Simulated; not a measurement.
Input (B3LYP-D3(BJ)/def2-TZVP):

Input:
```yaml
crystal:
  periodic: [false, false, false]
  atoms:
    - {symbol: C, position_ang: [-1.10485391, -0.53470661, -0.27247360]}
    - {symbol: C, position_ang: [0.11171883, 0.37963817, -0.22241493]}
    - {symbol: C, position_ang: [1.37470197, -0.38992525, 0.14433413]}
    - {symbol: C, position_ang: [-0.07301903, 1.68595872, 0.79525153]}
    - {symbol: O, position_ang: [-1.28097650, 2.03680988, 0.85260196]}
    - {symbol: H, position_ang: [-1.14894476, -1.15328074, 0.62748541]}
    - {symbol: H, position_ang: [-1.99932511, 0.09166496, -0.29454276]}
    - {symbol: H, position_ang: [-1.11765900, -1.19991215, -1.14777746]}
    - {symbol: H, position_ang: [0.25661649, 0.83285822, -1.21786730]}
    - {symbol: H, position_ang: [1.60107025, -1.18783322, -0.57598657]}
    - {symbol: H, position_ang: [2.22677497, 0.28813732, 0.18536184]}
    - {symbol: H, position_ang: [1.26322668, -0.84789633, 1.12846354]}
basis:
  gaussian:
    orbitals: def2-TZVP
hamiltonian:
  xc: b3lyp
  dispersion: d3bj
total_charge: -1
relax: {f_tol: 0.002, max_steps: 150}
```

End of the output:

```
integrals: 0.10 GiB planned
1179 factors; their error is unknown
mean field: 1.00 GiB planned
mean field -6310.59603078 eV, -231.9101266556 hartree, gradient 2.1e-5 eV, S^2 0.000000; 0 other end points of the search recorded, 0 dependent functions left out
the calculation of the forces begins
reference -6310.59628291 eV, -231.9101359213 hartree; 20, 20 occupied and 177, 177 virtual orbitals, 1179 factors
relax step  12: F+E_penalty+E_count = -6310.98126409 eV  Δ(F+E_penalty+E_count) = -2.211e-5 eV  max|allowed force component| = 5.268e-3 eV/Å  Δτ_max = 0.0083 Å  (35 SCF iters, accepted)
these checks for a lower state are left out or cut short: starts, cluster_reference, orbital_swaps, neighbouring_geometries, increment
integrals: 0.10 GiB planned
1179 factors; their error is unknown
mean field: 1.00 GiB planned
mean field evaluation 96: about -6310.6187 eV, gradient 7.1e-1 eV
mean field -6310.59602432 eV, -231.9101264181 hartree, gradient 2.1e-5 eV, S^2 0.000000; 0 other end points of the search recorded, 0 dependent functions left out
the calculation of the forces begins
reference -6310.59627648 eV, -231.9101356848 hartree; 20, 20 occupied and 177, 177 virtual orbitals, 1179 factors
relax step  13: F+E_penalty+E_count = -6310.98126836 eV  Δ(F+E_penalty+E_count) = -4.273e-6 eV  max|allowed force component| = 5.534e-3 eV/Å  Δτ_max = 0.0042 Å  (36 SCF iters, accepted)
these checks for a lower state are left out or cut short: starts, cluster_reference, orbital_swaps, neighbouring_geometries, increment
integrals: 0.10 GiB planned
1179 factors; their error is unknown
mean field: 1.00 GiB planned
mean field -6310.59601287 eV, -231.9101259975 hartree, gradient 2.2e-5 eV, S^2 0.000000; 0 other end points of the search recorded, 0 dependent functions left out
the calculation of the forces begins
reference -6310.59626504 eV, -231.9101352644 hartree; 20, 20 occupied and 177, 177 virtual orbitals, 1179 factors
relax step  14: F+E_penalty+E_count = -6310.98126954 eV  Δ(F+E_penalty+E_count) = -1.179e-6 eV  max|allowed force component| = 1.150e-3 eV/Å  Δτ_max = 0.0016 Å  (35 SCF iters, accepted)
integrals: 0.10 GiB planned
1179 factors; their error is unknown
mean field: 1.00 GiB planned
mean field evaluation 128: about -6310.5960 eV, gradient 1.2e-3 eV
mean field -6310.59601287 eV, -231.9101259975 hartree, gradient 2.2e-5 eV, S^2 0.000000; 1 other end points of the search recorded, 0 dependent functions left out
the calculation of the forces begins
reference -6310.59626504 eV, -231.9101352644 hartree; 20, 20 occupied and 177, 177 virtual orbitals, 1179 factors
Total energy: -6310.98152170 eV, -231.9242931856 hartree
Atom 0 at    -1.124297    -0.533699    -0.270724 Å, force     0.000119    -0.000282    -0.001150 eV/Å
Atom 1 at     0.108209     0.356428    -0.221324 Å, force    -0.000586     0.000226     0.000251 eV/Å
Atom 2 at     1.385965    -0.388687     0.125494 Å, force     0.000211     0.000561    -0.000324 eV/Å
Atom 3 at    -0.071363     1.626932     0.804030 Å, force    -0.000505    -0.000143    -0.000216 eV/Å
Atom 4 at    -1.229912     2.047062     0.823981 Å, force     0.000813     0.000252     0.000281 eV/Å
Atom 5 at    -1.213435    -1.108043     0.660165 Å, force     0.000011    -0.000414     0.000491 eV/Å
Atom 6 at    -2.011593     0.104220    -0.344519 Å, force     0.000207     0.000130     0.000132 eV/Å
Atom 7 at    -1.127491    -1.252974    -1.100375 Å, force    -0.000011     0.000041     0.000123 eV/Å
Atom 8 at     0.237633     0.859377    -1.192728 Å, force    -0.000122    -0.000203    -0.000191 eV/Å
Atom 9 at     1.669000    -1.151819    -0.610771 Å, force    -0.000063     0.000259     0.000220 eV/Å
Atom 10 at     2.207335     0.328661     0.231150 Å, force     0.000116    -0.000174    -0.000017 eV/Å
Atom 11 at     1.279280    -0.885944     1.098056 Å, force    -0.000190    -0.000254     0.000402 eV/Å
Dipole moment:     0.098619    -0.922236    -0.524999 e Å
```
